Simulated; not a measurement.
Frontier orbitals of C$_{2}$H$_{7}$FSSi (`C[SiH2]C(F)S`).

```xyz
12

C    -0.789   -0.967   -1.017
Si   -0.324    0.758   -0.479
C     1.021    0.707    0.868
F     2.208    0.228    0.316
S     0.548   -0.215    2.327
H     0.102   -1.536   -1.290
H    -1.326   -1.509   -0.236
H    -1.440   -0.919   -1.893
H     0.230    1.526   -1.626
H    -1.484    1.495    0.086
H     1.223    1.716    1.244
H     0.030   -1.285    1.702
```

Charge 0, multiplicity 1. The geometry is a stationary point of PBE0-D4/def2-TZVP. It is one conformer, not always the lowest. Basis def2-TZVPP.

Orbital energies of one run (eV). Highest occupied ones, from the top: -6.13, -7.10, -7.92, -8.23, -8.44, -9.31, -9.94, -10.37, -10.78, -11.32, -12.49, -13.02, -15.97, -17.61. Empty: -0.59, -0.33, 0.39, 0.64, 0.84, 1.07.

**Question.** Which functional gave them?
A. BHLYP
B. ωB97X-V
C. revPBE
D. B97M-V

**Answer.** C. HOMO energies: revPBE -6.13, ωB97X-V -9.81, BHLYP -8.55, B97M-V -6.57 eV.

Wall times of runs on this molecule (12 atoms): PBE0-D4/def2-TZVPP single point, 2.1 s; PBE0-D4/def2-TZVP vibrational analysis, 3.7 min. They ran on 4 threads of Intel Xeon Platinum 8559C (where recorded). Some hosts were shared, and the program was a development build.
